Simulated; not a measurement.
C4H10InNO, singlet, at a GFN2-xTB geometry (such geometries of metal compounds can be far from the true shape) (all electrons, no relativity); SC-NEVPT2/STO-3G, CASSCF(6,4).

The program was given this input:
Input:
```yaml
crystal:
  periodic: [false, false, false]
  atoms:
    - {symbol: In, position_ang: [-0.15375175, 0.36559346, -0.20906027]}
    - {symbol: C, position_ang: [0.28492772, -0.03417620, -2.36750617]}
    - {symbol: C, position_ang: [0.72963600, -1.17559919, -2.84688793]}
    - {symbol: H, position_ang: [0.09084076, 0.82858629, -2.99034962]}
    - {symbol: H, position_ang: [0.93040345, -1.31474047, -3.90430058]}
    - {symbol: H, position_ang: [0.92017024, -2.03613338, -2.21973026]}
    - {symbol: O, position_ang: [-0.76883581, 2.21532442, 0.04713540]}
    - {symbol: H, position_ang: [-0.82479573, 2.52703734, 0.94877601]}
    - {symbol: N, position_ang: [0.35542806, -0.57760332, 1.67748165]}
    - {symbol: C, position_ang: [1.21522441, -1.72789691, 1.54116250]}
    - {symbol: C, position_ang: [-0.75596041, -0.85505503, 2.55976329]}
    - {symbol: H, position_ang: [1.66873868, -1.95321796, 2.51348322]}
    - {symbol: H, position_ang: [0.68748833, -2.63244007, 1.20363040]}
    - {symbol: H, position_ang: [2.01301448, -1.49778682, 0.83228501]}
    - {symbol: H, position_ang: [-1.31950380, -1.75909087, 2.27941828]}
    - {symbol: H, position_ang: [-0.37754180, -1.00192413, 3.57825432]}
    - {symbol: H, position_ang: [-1.43525505, 0.00262202, 2.56384189]}
basis:
  gaussian:
    orbitals: STO-3G
magnetization: {spin_polarized: false}
correlation: {method: sc_nevpt2, electrons: all, active_space: {window: {electrons: 6, orbitals: 4}}}
```

Q: What does the program print? Leave out banner, timings and long lists.

A: 
```
Functional definition: HF
932 factors; integrals over basis functions are off by at most 1.0e-4 eV
mean field evaluation 1: about -162335.5141 eV, gradient 3.0e1 eV
mean field evaluation 2: about -162335.8069 eV, gradient 3.0e1 eV
mean field evaluation 4: about -162339.3169 eV, gradient 2.3e0 eV
mean field evaluation 8: about -162339.3447 eV, gradient 4.9e-4 eV
mean field -162339.34466713 eV, -5965.8608789569 hartree, gradient 8.3e-6 eV, S^2 0.000000; 0 other end points of the search recorded, 0 dependent functions left out; unrestricted orbitals would lower it
reference -162339.34466713 eV, -5965.8608789569 hartree; 49, 49 occupied and 18, 18 virtual orbitals, 932 factors
state -162340.49181941 eV, -5965.9030360257 hartree
state -162340.49181941 eV, -5965.9030360257 hartree; corrected -162348.83754364 eV, -5966.2097357342 hartree
Total energy: -162348.83754364 eV, -5966.2097357342 hartree
```
